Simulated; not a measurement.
Isolated molecules relaxed with PBE0-D4/def2-TZVP; ΔE leaves out vibrations. CCSD(T)/CBS adds triple-zeta CCSD(T) − MP2 to the extrapolated MP2 energy (def2 sets, frozen cores). This one scheme is used for every species. DFT in def2-TZVPP. B3LYP here is the variant with VWN-RPA as its local correlation; programs differ in this. One conformer a species, not always the lowest.

Reaction (formal hydrolysis of a B–Si bond): `N=CB[SiH3]` + H₂O → `N=CBO` + SiH₄

`N=CB[SiH3]`:

Z-matrix (Å, degrees):
```
Si
B 1 2.019
H 1 1.492 2 109.3
H 1 1.489 2 114.1 3 121.4
H 1 1.490 2 108.7 3 -117.5
C 2 1.556 1 122.3 3 -127.4
H 2 1.195 1 118.8 3 55.9
N 6 1.276 2 116.1 1 -124.8
H 6 1.101 2 121.4 1 47.3
H 8 1.022 6 111.7 2 170.1
```

H₂O:

```xyz
3

O     0.034   -0.296    0.251
H    -0.636   -0.178   -0.426
H     0.602    0.474    0.175
```

`N=CBO`:

```xyz
8

N    -1.214    0.162   -0.574
C    -0.481    0.335    0.452
B     1.013   -0.199    0.318
O     1.328   -0.768   -0.853
H    -2.163    0.516   -0.455
H    -0.862    0.820    1.359
H     1.840   -0.123    1.178
H     0.540   -0.743   -1.425
```

SiH₄:

```xyz
5

Si    0.000    0.000    0.000
H     1.396    0.287    0.417
H    -0.688    1.272   -0.335
H    -0.719   -0.674    1.110
H     0.012   -0.886   -1.192
```

| level | ΔE (kJ/mol) | difference from CCSD(T)/CBS |
| --- | --- | --- |
| BLYP-D4 | -184.4 | -2.8 |
| BHLYP-D4 | -189.7 | -8.1 |
| PBE-QIDH | -185.7 | -4.1 |
| revPBE | -172.5 | 9.1 |
| B3LYP | -189.6 | -8.0 |
| r2SCAN0 | -186.2 | -4.6 |
| BHLYP | -193.7 | -12.1 |
| HF/def2-SVP | -214.4 | -32.8 |
| MP2/def2-SVP | -223.2 | -41.6 |
| CCSD/def2-SVP | -216.8 | -35.2 |
| CCSD(T)/def2-SVP | -218.6 | -37.0 |
| SCS-MP2/def2-TZVPP | -191.8 | -10.2 |
| HF/def2-QZVPP | -193.2 | -11.6 |
| SCS-MP2/def2-QZVPP | -188.7 | -7.1 |
| HF/CBS(def2) | -193.2 | -11.6 |
| CCSD/CBS(def2) | -180.9 | 0.7 |
| CCSD(T)/CBS | -181.6 | 0 |

Largest T1 diagnostic among the species: 0.014.

At CCSD(T), def2-SVP lies −37.0 kJ/mol from the extrapolated value and def2-TZVPP −5.5 kJ/mol. From BLYP to BHLYP (50 % exact exchange), in def2-TZVPP and without D4, ΔE moves by −6.0 kJ/mol.

CCSD(T)/CBS has its own doubt, a few kJ/mol and more with outer-core shells, so smaller differences from it don't rank the levels.

Wall-clock times of runs on species here (3 to 10 atoms): BLYP-D4/def2-TZVPP single point (4 runs), 0.2 to 4.6 s each; PBE0-D4/def2-TZVPP single point (4 runs), 0.2 to 5.5 s each; BHLYP-D4/def2-TZVPP single point (4 runs), 0.25 to 6 s each; PBE0-D4/def2-TZVP relaxation (4 runs), 0.8 s to 2.4 min each; CCSD(T)/def2-TZVPP single point (4 runs), 0.3 s to 2.6 min each; PBE0-D4/def2-TZVP vibrational analysis (4 runs), 0.8 s to 4 min each. They ran on 2 threads of Arm Neoverse N1 or Arm Neoverse V1 (where recorded). Some hosts were shared, so the times are rough. The program was a development build.
